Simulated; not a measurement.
The numbers below are computed, except where a source is named.
Fr19+, 68 electrons, occupied as [Xe] 4f14 (the NIST ground configuration).

Code: a radial shooting solver on a logarithmic mesh with Libxc functionals. Model: Dirac Kohn-Sham, exchange-only PBE, spin-unpolarised, spherical densities, finite nucleus; Fermi nuclear charge, rms radius 5.6951 fm.

Energy parts (eV):
| part | energy |
|---|---|
| total | -658222.42 |
| kinetic | 784376.86 |
| electron-nucleus | -1651970.76 |
| Hartree | 220603.14 |
| exchange | -11231.66 |

Orbitals (lengths in bohr, moments of r in powers of bohr; <r^-3> diverges for s and p1/2; r(max) is where P^2 peaks):
orbital,occ.,eigenvalue (eV),<r^4>,<1/r>,<r^-3>,r(max),small-component weight
1s1/2,2,-101522.2,2.628e-07,111.3,-,0.008954,1.12e-01
2s1/2,2,-18897.53,0.00003662,27.82,-,0.05277,2.61e-02
2p1/2,2,-18217.01,0.00002125,27.79,-,0.03815,2.62e-02
2p3/2,4,-15307.57,0.00003691,21.37,28880,0.04646,2.26e-02
3s1/2,2,-4967.518,0.001307,10.18,-,0.1486,8.88e-03
3p1/2,2,-4656.310,0.001119,10.10,-,0.1379,8.84e-03
3p3/2,4,-3995.252,0.001675,8.405,7002,0.1545,7.79e-03
3d3/2,4,-3488.534,0.001076,8.308,1239,0.1194,7.68e-03
3d5/2,6,-3350.577,0.001211,7.948,983.2,0.1238,7.41e-03
4s1/2,2,-1503.554,0.02717,4.360,-,0.3317,3.16e-03
4p1/2,2,-1365.132,0.02800,4.254,-,0.3281,3.07e-03
4p3/2,4,-1196.573,0.04051,3.673,1802,0.3608,2.67e-03
4d3/2,4,-971.9759,0.04366,3.492,295.7,0.3496,2.47e-03
4d5/2,6,-940.3745,0.04843,3.367,229.0,0.3592,2.37e-03
4f5/2,6,-646.2926,0.05479,3.088,54.63,0.3096,2.03e-03
4f7/2,8,-638.3894,0.05752,3.042,51.53,0.3139,1.99e-03
5s1/2,2,-595.3222,0.4409,1.991,-,0.6879,1.06e-03
5p1/2,2,-541.0521,0.5127,1.901,-,0.7076,9.93e-04
5p3/2,4,-497.4927,0.6934,1.710,476.0,0.7688,8.87e-04
5d3/2,0,-413.0943,0.9625,1.556,71.63,0.8195,7.64e-04
5d5/2,0,-405.4520,1.038,1.519,56.11,0.8374,7.43e-04
6s1/2,0,-319.7567,4.121,1.107,-,1.276,4.82e-04

The highest occupied level is 5p3/2 at -497.49 eV. The electron density at the nucleus is 4.087e+06 e/bohr^3. Summed over all electrons, <r^2> = 11.16 bohr^2, which gives a Langevin (diamagnetic) susceptibility term of -8.84 x 10^-6 cm^3/mol. For comparison, the ionisation energy in NIST's Atomic Spectra Database is 530 eV (theoretical). In exact Kohn-Sham theory the highest level is minus the ionisation energy, but local and semilocal functionals leave it too shallow, through self-interaction and a potential that decays too fast; potentials with the right tail come closer.

Time and hardware: the calculation behind this took 0.15 s of wall time on one thread (processor not recorded).
